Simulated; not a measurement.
Geometry optimisation of (EtBe-mu-OH)2 (C4H12Be2O2).

```yaml
crystal:
  periodic: [false, false, false]
  atoms:
    - {symbol: Be, position_ang: [-0.815490, 0.707670, 0.256850]}
    - {symbol: Be, position_ang: [0.762440, -0.637380, -0.490270]}
    - {symbol: C, position_ang: [-2.074190, 1.790140, 0.863840]}
    - {symbol: C, position_ang: [-1.571960, 3.107080, 1.478950]}
    - {symbol: C, position_ang: [2.030060, -1.724950, -1.067190]}
    - {symbol: C, position_ang: [1.644400, -3.211330, -1.142670]}
    - {symbol: O, position_ang: [-0.716980, -0.847100, 0.016480]}
    - {symbol: O, position_ang: [0.657630, 0.920520, -0.268460]}
    - {symbol: H, position_ang: [-2.784110, 2.071640, 0.079420]}
    - {symbol: H, position_ang: [-2.710520, 1.322370, 1.620140]}
    - {symbol: H, position_ang: [-2.404590, 3.719140, 1.828270]}
    - {symbol: H, position_ang: [-0.919620, 2.915780, 2.327770]}
    - {symbol: H, position_ang: [-1.012160, 3.689610, 0.750430]}
    - {symbol: H, position_ang: [-1.287200, -1.598020, 0.135970]}
    - {symbol: H, position_ang: [2.392460, -1.451240, -2.062680]}
    - {symbol: H, position_ang: [2.933780, -1.674110, -0.452060]}
    - {symbol: H, position_ang: [1.368080, -3.591760, -0.161750]}
    - {symbol: H, position_ang: [0.799260, -3.360460, -1.810930]}
    - {symbol: H, position_ang: [2.474590, -3.814090, -1.513710]}
    - {symbol: H, position_ang: [1.234120, 1.666490, -0.388410]}
basis:
  gaussian: {orbitals: def2-SVP}
hamiltonian: {xc: pbe, dispersion: d4}
scf: {lower_state_search: "off"}
output: {orbitals: {seedname: orbitals}}
relax: {f_tol: 0.02, max_steps: 100}
```

```sh
$ dft run in.yaml --threads 4 --pin off --events-out ev --progress --plain --max-ram 4787MiB
```

It prints (some lines left out):

```
Functional definition: PBE
mean field -9225.93321535 eV, -339.0467921018 hartree, gradient 2.6e-6 eV, S^2 0.000000; 0 other end points of the search recorded, 0 dependent functions left out
relax step   1: F+E_penalty+E_count = -9226.29956946 eV  Δ(F+E_penalty+E_count) = +0.000e0 eV  max|allowed force component| = 1.499e0 eV/Å  Δτ_max = 0.0000 Å  (20 SCF iters, accepted)
mean field -9226.16380342 eV, -339.0552660571 hartree, gradient 9.5e-7 eV, S^2 0.000000; 0 other end points of the search recorded, 0 dependent functions left out
relax step   2: F+E_penalty+E_count = -9226.53149013 eV  Δ(F+E_penalty+E_count) = -2.319e-1 eV  max|allowed force component| = 6.503e-1 eV/Å  Δτ_max = 0.0784 Å  (19 SCF iters, accepted)
mean field -9226.19610923 eV, -339.0564532740 hartree, gradient 8.1e-7 eV, S^2 0.000000; 0 other end points of the search recorded, 0 dependent functions left out
relax step   3: F+E_penalty+E_count = -9226.56321079 eV  Δ(F+E_penalty+E_count) = -3.172e-2 eV  max|allowed force component| = 8.637e-2 eV/Å  Δτ_max = 0.0263 Å  (20 SCF iters, accepted)
mean field -9226.19811258 eV, -339.0565268955 hartree, gradient 8.3e-7 eV, S^2 0.000000; 0 other end points of the search recorded, 0 dependent functions left out
relax step   4: F+E_penalty+E_count = -9226.56444665 eV  Δ(F+E_penalty+E_count) = -1.236e-3 eV  max|allowed force component| = 2.782e-2 eV/Å  Δτ_max = 0.0180 Å  (21 SCF iters, accepted)
mean field -9226.19856129 eV, -339.0565433853 hartree, gradient 9.3e-7 eV, S^2 0.000000; 0 other end points of the search recorded, 0 dependent functions left out
relax step   5: F+E_penalty+E_count = -9226.56482974 eV  Δ(F+E_penalty+E_count) = -3.831e-4 eV  max|allowed force component| = 6.463e-3 eV/Å  Δτ_max = 0.0224 Å  (20 SCF iters, accepted)
mean field -9226.19887187 eV, -339.0565547990 hartree, gradient 8.1e-7 eV, S^2 0.000000; 0 other end points of the search recorded, 0 dependent functions left out
relax step   6: F+E_penalty+E_count = -9226.56507411 eV  Δ(F+E_penalty+E_count) = -2.444e-4 eV  max|allowed force component| = 1.539e-2 eV/Å  Δτ_max = 0.0368 Å  (20 SCF iters, accepted)
mean field -9226.19924996 eV, -339.0565686936 hartree, gradient 1.1e-6 eV, S^2 0.000000; 0 other end points of the search recorded, 0 dependent functions left out
relax step   7: F+E_penalty+E_count = -9226.56534196 eV  Δ(F+E_penalty+E_count) = -2.678e-4 eV  max|allowed force component| = 2.849e-2 eV/Å  Δτ_max = 0.0599 Å  (19 SCF iters, accepted)
mean field -9226.19948134 eV, -339.0565771966 hartree, gradient 1.1e-6 eV, S^2 0.000000; 0 other end points of the search recorded, 0 dependent functions left out
relax step   8: F+E_penalty+E_count = -9226.56554646 eV  Δ(F+E_penalty+E_count) = -2.045e-4 eV  max|allowed force component| = 4.139e-2 eV/Å  Δτ_max = 0.0402 Å  (19 SCF iters, accepted)
mean field -9226.19972064 eV, -339.0565859907 hartree, gradient 9.9e-7 eV, S^2 0.000000; 0 other end points of the search recorded, 0 dependent functions left out
relax step   9: F+E_penalty+E_count = -9226.56580792 eV  Δ(F+E_penalty+E_count) = -2.615e-4 eV  max|allowed force component| = 4.660e-2 eV/Å  Δτ_max = 0.0401 Å  (19 SCF iters, accepted)
mean field -9226.19990882 eV, -339.0565929061 hartree, gradient 7.8e-7 eV, S^2 0.000000; 0 other end points of the search recorded, 0 dependent functions left out
relax step  10: F+E_penalty+E_count = -9226.56602406 eV  Δ(F+E_penalty+E_count) = -2.161e-4 eV  max|allowed force component| = 3.638e-2 eV/Å  Δτ_max = 0.0281 Å  (20 SCF iters, accepted)
mean field -9226.20007559 eV, -339.0565990348 hartree, gradient 8.3e-7 eV, S^2 0.000000; 0 other end points of the search recorded, 0 dependent functions left out
relax step  11: F+E_penalty+E_count = -9226.56626657 eV  Δ(F+E_penalty+E_count) = -2.425e-4 eV  max|allowed force component| = 3.560e-2 eV/Å  Δτ_max = 0.0408 Å  (19 SCF iters, accepted)
mean field -9226.19992494 eV, -339.0565934985 hartree, gradient 7.9e-7 eV, S^2 0.000000; 0 other end points of the search recorded, 0 dependent functions left out
relax step  12: F+E_penalty+E_count = -9226.56619124 eV  Δ(F+E_penalty+E_count) = +7.533e-5 eV  max|allowed force component| = 3.811e-2 eV/Å  Δτ_max = 0.0519 Å  (19 SCF iters, rejected (line search))
mean field -9226.20019630 eV, -339.0566034710 hartree, gradient 1.1e-6 eV, S^2 0.000000; 0 other end points of the search recorded, 0 dependent functions left out
relax step  13: F+E_penalty+E_count = -9226.56645563 eV  Δ(F+E_penalty+E_count) = -1.891e-4 eV  max|allowed force component| = 1.938e-2 eV/Å  Δτ_max = 0.0257 Å  (19 SCF iters, accepted)
mean field -9226.20025853 eV, -339.0566057578 hartree, gradient 9.3e-7 eV, S^2 0.000000; 0 other end points of the search recorded, 0 dependent functions left out
relax step  14: F+E_penalty+E_count = -9226.56664276 eV  Δ(F+E_penalty+E_count) = -1.871e-4 eV  max|allowed force component| = 7.552e-3 eV/Å  Δτ_max = 0.0488 Å  (19 SCF iters, accepted)
Total energy: -9226.56669782 eV, -339.0700721534 hartree
Atom 0 at    -0.845190     0.709845     0.348623 Å, force     0.000644     0.004305     0.002147 eV/Å
Atom 1 at     0.813714    -0.679042    -0.464670 Å, force    -0.000757    -0.001836     0.000758 eV/Å
Atom 2 at    -2.054742     1.750517     0.952571 Å, force     0.001706     0.003308     0.002224 eV/Å
Atom 3 at    -1.589207     3.161904     1.357211 Å, force    -0.003678    -0.004140    -0.002190 eV/Å
Atom 4 at     2.025659    -1.722549    -1.058948 Å, force     0.000444    -0.000540     0.002414 eV/Å
Atom 5 at     1.634822    -3.206493    -1.187211 Å, force     0.000517     0.000680    -0.003056 eV/Å
Atom 6 at    -0.743264    -0.841543    -0.073859 Å, force     0.004190    -0.004179    -0.004417 eV/Å
Atom 7 at     0.709605     0.874721    -0.050573 Å, force    -0.000087    -0.003705     0.000566 eV/Å
Atom 8 at    -2.867363     1.832662     0.189843 Å, force     0.005489     0.002350     0.006488 eV/Å
Atom 9 at    -2.561051     1.261620     1.819747 Å, force     0.004120     0.005877    -0.004798 eV/Å
Atom 10 at    -2.411356     3.809157     1.735822 Å, force     0.001493     0.002678     0.000529 eV/Å
Atom 11 at    -0.819950     3.129850     2.159822 Å, force    -0.006309    -0.002563    -0.007552 eV/Å
Atom 12 at    -1.129758     3.706783     0.503205 Å, force    -0.003123    -0.005820     0.005247 eV/Å
Atom 13 at    -1.358811    -1.586070    -0.078968 Å, force     0.000617     0.004181     0.001366 eV/Å
Atom 14 at     2.370186    -1.342570    -2.051473 Å, force    -0.000550    -0.002242     0.000923 eV/Å
Atom 15 at     2.934512    -1.631121    -0.416458 Å, force    -0.001305    -0.000460    -0.000818 eV/Å
Atom 16 at     1.341115    -3.643005    -0.207565 Å, force     0.000485     0.002466    -0.001191 eV/Å
Atom 17 at     0.766226    -3.347992    -1.867183 Å, force     0.001106     0.000702     0.000995 eV/Å
Atom 18 at     2.451799    -3.848885    -1.584860 Å, force    -0.000146    -0.000521     0.000013 eV/Å
Atom 19 at     1.333054     1.612213    -0.025086 Å, force    -0.004855    -0.000541     0.000353 eV/Å
Dipole moment:    -0.000465     0.000926    -0.005223 e Å
Checks for a lower state left out: stability, starts, cluster_reference, orbital_swaps, neighbouring_geometries, increment
```

Run time 23 s (4 threads of Arm Neoverse V1 on a shared host).
